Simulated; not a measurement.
Reactions of ClH4NSn, SMILES `[NH2][SnH2][Cl]`.

Computed with an electronic-structure code on PBE0-D4/def2-TZVP structures; ΔE is electronic, products minus reactants. CCSD(T)/CBS adds triple-zeta CCSD(T) − MP2 to the extrapolated MP2 energy (def2 sets, frozen cores). This one scheme is used for every species, atoms too. No spin–orbit coupling; open shells (•) take unrestricted orbitals. Spin–orbit coupling would lower the free atoms: a little for F. def2 core potentials past Kr. For Br, Ga, I, Se, Sn outer-core shells are correlated without core-valence functions, so the limit isn't a true one: a few kJ/mol of doubt a bond, and 10 to 20 or more in all where bonds break to atoms. Scalar relativity is left out up to krypton. Each species was taken in one conformer, which may not be the lowest.

(1) Order these by ΔE at CCSD(T)/CBS, lowest first. (Estimate.)
A. `[NH2][SnH2][Cl]` + H₂Se → `[Cl][SnH2][SeH]` + NH₃
B. `[NH2][SnH2][Cl]` + HI → `[Cl][SnH2][I]` + NH₃
C. `[NH2][SnH2][Cl]` + `[OH][Ga]([Br])[Br]` → `[NH2][SnH2][Br]` + `[OH][Ga]([Cl])[Br]`
D. `[NH2][SnH2][Cl]` + `N#CCC1CO1` → `N#[C][SnH2][Cl]` + `NCC1CO1`
E. `[NH2][SnH2][Cl]` + `C[SiH](Cl)N=C=O` → `O=C=[N][SnH2][Cl]` + `C[SiH](N)Cl`
F. `[NH2][SnH2][Cl]` + `N=C=O` → `O=C=[N][SnH2][Cl]` + NH₃
G. `[NH2][SnH2][Cl]` + `[SiH3]C[SiH2]Br` → `[NH2][SnH2][CH2][SiH3]` + `Cl[SiH2]Br`
H. `[NH2][SnH2][Cl]` + F• → `[NH2][SnH][Cl]`• + H–F

Largest T1 diagnostic: 0.018, for `N=C=O`.

Answers

(1) H (-266.7 kJ/mol), B (-111.2 kJ/mol), A (-79.4 kJ/mol), F (-46.2 kJ/mol), E (-9.0 kJ/mol), C (+5.0 kJ/mol), G (+27.1 kJ/mol), D (+48.7 kJ/mol).

Wall-clock times of runs on species here (2 to 13 atoms): PBE0-D4/def2-TZVP relaxation (21 runs), 0.76 s to 3.1 min each on 2 to 4 threads, plus one NVIDIA H100 GPU for one of the runs; PBE0-D4/def2-TZVP vibrational analysis (17 runs), 1.2 s to 3 min each on 2 to 4 threads, plus one NVIDIA H100 GPU for one of the runs. They ran on various AMD EPYC, Arm Neoverse and Intel Xeon processors (where recorded). Some hosts and some GPUs were shared, so the times are rough. The program was a development build.
